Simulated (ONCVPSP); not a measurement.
**LDA (Perdew-Zunger) ONCV dataset for protactinium (Pa), scalar-relativistic all-electron reference.**

```
Element                 : protactinium
Generator               : ONCVPSP 4.0.1
Type                    : optimised norm-conserving Vanderbilt (ONCV)
Functional              : LDA (Perdew-Zunger)
Relativity              : scalar-relativistic
Frozen core             : [Xe] 4f14 5d10 6s2
Valence charge          : 11
Reference configuration : 5f2 6p6 6d1 7s1.75 7p0.25
Partial waves           : 7s: rc 3.20 bohr, ncon 5, nbas 8, qcut 1.6 1/bohr, 1 projector; 6p+7p: rc 2.50 bohr, ncon 4, nbas 9, qcut 6 1/bohr, 2 projectors; 6d: rc 4.00 bohr, ncon 3, nbas 7, qcut 3.1 1/bohr, 2 projectors, debl 0.9 Ha; 5f: rc 1.30 bohr, ncon 4, nbas 8, qcut 7.9 1/bohr, 2 projectors, debl 3.7 Ha
Local potential         : polynomial inside 1.15 bohr (lpopt 3, dvloc0 0 Ha)
Core correction         : none
```

All-electron outer shells of the reference configuration (LDA (Perdew-Zunger), scalar-relativistic, ld1.x):

```
shell  level (eV)  outermost node (bohr)  outermost maximum (bohr)
   5d      -93.49                   0.43                      0.82
   6s      -46.25                   0.80                      1.39
   6p      -22.87                   0.91                      1.65
   7s       -4.55                   1.79                      3.50
   5f       -2.84                   0.45                      1.11
   6d       -2.78                   1.10                      2.46
   7p       -1.42                   2.26                      5.02
```

(1) Estimate the cutoffs (Ha) at which the residual kinetic energy of the hardest occupied pseudo-wave falls to 1 and 0.1 mHa per electron.

(2) Does the potential have ghost states?

(3) Which valence shell sets the plane-wave cutoff?

Results:

(1) 141 Ha and 165 Ha.

(2) Ghosts flagged at negative energy: s at -284.6 eV, s at -57.6 eV, d at -4.7 eV; GHOST(+) flagged for p at 3.9 eV. A true bound ghost makes a file unfit for plane-wave use.

(3) 5f: 141 Ha for 1 mHa per electron, against 11 Ha for 6p.

Its largest configuration-test error is -20 meV (5f2 6p6 6d1 7s0 7p0). 1 of 4 tests not solved or not reliable.

The ONCVPSP run behind this took 8.8 s (wall time) on one thread (processor not recorded).
